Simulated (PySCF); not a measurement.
These compounds are isomers of formula C₅H₈O₂.

A. tetrahydropyran-4-one (SMILES O=C1CCOCC1)
B. `C(=C)C(=O)OCC`
C. delta-valerolactone (SMILES O=C1CCCCO1)

Spectrum 1. 1H NMR (400 MHz, computed): δ 6.98 (m, 1H), 6.32 (m, 1H), 6.20 (m, 1H), 4.24 (q, 2H), 1.38 (t, 3H). 13C{1H} NMR (computed): δ 172.3 (C), 140.2 (CH2), 136.7 (CH), 63.9 (CH2), 16.1 (CH3).

Spectrum 2. 1H NMR (400 MHz, computed): δ 4.48 (m, 2H), 2.52 (dd, J = 8.0, 6.6 Hz, 2H), 1.74 (m, 2H), 1.60 (m, 2H). 13C{1H} NMR (computed): δ 170.4 (C), 71.3 (CH2), 34.1 (CH2), 27.2 (CH2), 25.0 (CH2).

Spectrum 3. 1H NMR (400 MHz, computed): δ 4.10 (m, 4H), 2.33 (m, 4H). 13C{1H} NMR (computed): δ 210.0 (C), 73.5 (CH2), 47.7 (CH2).

Theoretical values (PySCF 2.14): shieldings: GIAO PBE0/pcSseg-1, couplings computed with B3LYP/pcJ-1 (spin–dipole term left out of most H,H and C,H couplings), coordinates at the GFN2-xTB level. Non-relativistic Hamiltonian, single conformer, fast rotation and ring inversion assumed for equivalent nuclei, in vacuum.

Referencing at the same level of theory: 1H, 13C vs TMS. Multiplet labels drop J under 1 Hz and among equivalent protons, and merge close values. Unscaled 3J(H,H) run several per cent high. Where no couplings were computed, multiplicities follow the n + 1 count of equivalent neighbours, and m marks all less simple cases (inequivalent or close neighbours, rings, F or P nearby). Shifts are as computed. Against solution values, carbons near 30 ppm lie about +3 ppm off and those near 130 ppm about +5 ppm. Of 1211 compounds with measured shifts, 218 miss one by over three times the rms of a fit or turn the order of signals round; such compounds aren't used in these exercises.

Problem. Match each spectrum to its structure.

Solution. 1–B, 2–C, 3–A.

- Spectrum 1 (B): 5 13C signals; δC 172.3 is an ester carbonyl carbon; δC 140.2 is a β carbon of a C=C–C=O unit.
- Spectrum 2 (C): 5 13C signals; δC 170.4 is an ester carbonyl carbon; δC 71.3 is an sp3 CH2 bonded to O.
- Spectrum 3 (A): 3 13C signals; δC 210.0 is a ketone carbonyl carbon; δC 73.5 is an sp3 CH2 bonded to O.

Wall times with 15 atoms in the input: PBE0/pcSseg-1 NMR shielding (3 runs), 14 to 25 s each; B3LYP/pcJ-1 indirect spin-spin coupling, 48 s. They ran on one thread (processor not recorded). Each time covers all that its run computed.
